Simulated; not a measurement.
Consider the formal exchange of groups at the Si–Cl bond: `OC(F)(S)[SiH2]Cl` + `F/C=C/C(F)F` → `OC(F)([SiH3])S` + `F/C(Cl)=C\C(F)F`.

Gas-phase electronic energies from the program, PBE0-D4/def2-TZVP geometries. CBS: MP2 limit from def2 TZ/QZ plus the TZ coupled-cluster correction, frozen cores. Double bonds are as drawn, so ΔE can hold a change between cis and trans. Functionals use def2-TZVPP. Each species was taken in one conformer, which may not be the lowest.

`OC(F)(S)[SiH2]Cl`:

```xyz
10

O    -1.506    0.342    0.210
C    -0.424   -0.403   -0.203
F    -0.534   -1.682    0.331
S    -0.433   -0.479   -2.007
Si    1.245    0.346    0.369
Cl    1.078    0.512    2.412
H    -1.452    0.446    1.170
H    -1.751   -0.241   -2.117
H     1.401    1.702   -0.196
H     2.376   -0.544    0.030
```

`F/C=C/C(F)F`:

Z-matrix (Å, degrees):
```
C
F 1 1.361
F 1 1.357 2 107.4
C 1 1.486 2 110.0 3 -121.5
H 1 1.096 2 107.0 3 115.3
C 4 1.319 1 122.2 2 122.6
H 4 1.083 1 116.9 2 -57.8
F 6 1.330 4 121.7 1 179.8
H 6 1.083 4 125.3 1 -0.1
```

`OC(F)([SiH3])S`:

Z-matrix (Å, degrees):
```
C
F 1 1.389
Si 1 1.916 2 109.3
O 1 1.366 2 110.0 3 -120.7
S 1 1.835 2 107.6 3 121.0
H 3 1.483 1 106.8 2 60.2
H 3 1.481 1 108.2 2 179.6
H 3 1.484 1 109.5 2 -59.4
H 4 0.967 1 109.1 2 -66.0
H 5 1.342 1 95.5 2 -43.2
```

`F/C(Cl)=C\C(F)F`:

Z-matrix (Å, degrees):
```
C
C 1 1.484
F 1 1.360 2 109.8
F 1 1.360 2 109.8 3 116.9
H 1 1.092 2 113.8 3 -121.5
C 2 1.322 1 122.6 3 121.5
H 2 1.081 1 117.8 3 -58.5
Cl 6 1.701 2 125.0 1 -180.0
F 6 1.323 2 122.8 1 -0.0
```

| level | ΔE (kJ/mol) |
| --- | --- |
| PBE | 134.9 |
| HF/def2-QZVPP | 161.3 |

Question: What does CCSD(T)/CBS give? (Estimate.)

Answer: The calculation gave: +152.0 kJ/mol. The listed levels differ from it by -17.1, 9.3 kJ/mol.

Largest T1 diagnostic among the species: 0.013.

In def2-TZVPP, CCSD(T) changes the Hartree–Fock value by −13.5 kJ/mol (the triples alone add −3.4 kJ/mol) and MP2 changes it by −10.3 kJ/mol. From PBE to PBE0 (25 % exact exchange), in def2-TZVPP and without D4, ΔE moves by +8.9 kJ/mol.

CCSD(T)/CBS has its own doubt, a few kJ/mol and more with outer-core shells, so smaller differences from it don't rank the levels.

Wall-clock times of runs on species here (9 to 10 atoms): PBE0-D4/def2-TZVPP single point (4 runs), 1.6 to 4.1 s each; MP2/def2-QZVPP single point (4 runs), 13 to 25 s each; PBE0-D4/def2-TZVP relaxation (4 runs), 17 s to 1.7 min each; PBE0-D4/def2-TZVP vibrational analysis (2 runs), 81 s to 2.5 min each; CCSD(T)/def2-TZVPP single point (4 runs), 2 to 5.4 min each. They ran on 4 threads of Arm Neoverse V2 (where recorded). Some hosts were shared, and the program was a development build.
